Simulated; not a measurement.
**Molecular dynamics of BCl₂FH₂O**

The input (input.yaml):

```yaml
crystal:
  periodic: [false, false, false]
  atoms:
    - { symbol: B, position_ang: [-0.030308, 0.166914, 0.109373] }
    - { symbol: Cl, position_ang: [0.193233, -0.115267, 2.130512] }
    - { symbol: Cl, position_ang: [1.360323, -0.511132, -0.766354] }
    - { symbol: O, position_ang: [-1.303018, -0.012919, -0.297031] }
    - { symbol: H, position_ang: [-1.409914, -0.737267, -0.919726] }
    - { symbol: F, position_ang: [0.188931, 1.686836, 0.412033] }
    - { symbol: H, position_ang: [0.273552, 1.338035, 1.470394] }
basis:
  gaussian: { orbitals: def2-SVP }
hamiltonian:
  xc: pbe0
  dispersion: d4
md:
  timestep: 0.5
  n_steps: 200
  ensemble: nve
  temperature: 300.0
  initial_velocities: maxwell_boltzmann
  seed: 9047
```

Launched with:

```bash
$ dft run input.yaml --threads 2 --pin off --max-ram 3072MiB --backend cpu --events-out ev --progress --plain --runs-dir out
```

It starts at the highest image of a converged band. Of that band: The profile has 2 maxima (images 1, 4) with wells between them (image 3): this band takes more than one step, which may be the mechanism or a detour left from its start path. A structure lower than the first end lies on the path between it and the top, so the climb from that side starts below the end, which may itself be a saddle point or a shallow side well. A vibrational analysis at the climbing image gives one clearly imaginary mode, 729i cm⁻¹: a first-order saddle point.

Output, in part (step lines, the closing report, with atoms numbered from 0):

```
md step     0: t =     0.00 fs  T =   300.0 K  F+E_penalty+E_count = -30495.52678110 eV  E_kin = 0.193890 eV  conserved = -30495.33289110 eV  (26 SCF iters)
[... lines left out ...]
Total energy: -30495.75555888 eV, -1120.6983460235 hartree
Atom 0 at    -0.205222    -0.373678     0.308072 Å, force     2.135199    -0.845472    -0.140654 eV/Å
Atom 1 at     0.172400    -0.391164     2.040997 Å, force    -0.726626     0.463784     0.037682 eV/Å
Atom 2 at     1.305147    -0.526500    -0.635681 Å, force    -0.519948     0.174534    -0.372110 eV/Å
Atom 3 at    -1.412904    -0.444175    -0.177723 Å, force    -1.698952     0.037500    -0.276271 eV/Å
Atom 4 at    -1.710575    -0.630957    -1.086491 Å, force     0.830227     0.282962     0.598483 eV/Å
Atom 5 at     0.533622     2.849585     0.164000 Å, force    -0.375907    -1.217810     1.040806 eV/Å
Atom 6 at     0.370664     2.202414     0.839973 Å, force     0.356007     1.104502    -0.887935 eV/Å
Dipole moment:    -0.421838    -0.342393    -0.187125 e Å
```

The steps, from the saved trajectory:

```tsv
time (fs)	T (K)	potential energy less start (eV)	conserved less start (meV/atom)
0	300	0.000	0.00
3	235	0.042	0.04
6	145	0.101	0.07
9	141	0.103	0.04
12	185	0.074	0.03
15	229	0.046	0.04
18	242	0.038	0.05
21	279	0.014	0.02
24	305	-0.003	0.05
27	386	-0.056	0.03
30	441	-0.090	0.06
33	527	-0.147	-0.01
36	543	-0.157	0.03
39	541	-0.155	0.10
42	674	-0.242	0.01
45	835	-0.346	-0.03
48	870	-0.368	0.05
51	844	-0.351	0.04
54	847	-0.353	-0.03
57	894	-0.384	0.00
60	944	-0.416	0.05
63	969	-0.432	0.01
66	971	-0.434	-0.01
69	998	-0.451	0.04
72	1077	-0.502	0.06
75	1153	-0.551	0.02
78	1190	-0.576	-0.04
81	1079	-0.504	0.02
84	950	-0.420	0.08
87	951	-0.421	0.00
90	958	-0.426	-0.05
93	877	-0.373	0.03
96	753	-0.292	0.09
99	686	-0.249	0.02
```

The run went to its last step. The conserved energy stayed within 0.11 meV per atom of its start (net change 0.1 meV per atom), so the integration is sound. The kinetic energy rose, since the run started high on the potential surface and went downhill. It ends in pieces (BCl2HO + FH), so much of that is their flight and rotation, not heat. A run of 0.1 ps of so small a system gives no equilibrium averages. The orbitals stay closed-shell, which can raise the energy where a bond breaks towards radicals; this wasn't checked here.

Between its relaxed ends the band would form B1–F6, Cl2–H7 and break B1–Cl2, F6–H7. These pairs go: B1–F6 1.57 → 3.31 Å, Cl2–H7 1.60 → 2.87 Å, B1–Cl2 2.05 → 1.77 Å, F6–H7 1.12 → 0.95 Å. In the last frame they stand as before the step (other bonds may differ from the relaxed reactants and products). It ends as BCl2HO + FH. Pairs count as bonded within 1.25 times the sum of covalent radii (0.12 Å more for H–H).

Last frame:

```xyz
7
Properties=species:S:1:pos:R:3
B -0.205 -0.374 0.308
Cl 0.172 -0.391 2.041
Cl 1.305 -0.526 -0.636
O -1.413 -0.444 -0.178
H -1.711 -0.631 -1.087
F 0.534 2.850 0.164
H 0.371 2.202 0.840
```

The run took 6.8 min on 2 threads of Arm Neoverse V1, on a shared host, peak memory 0.18 GiB.
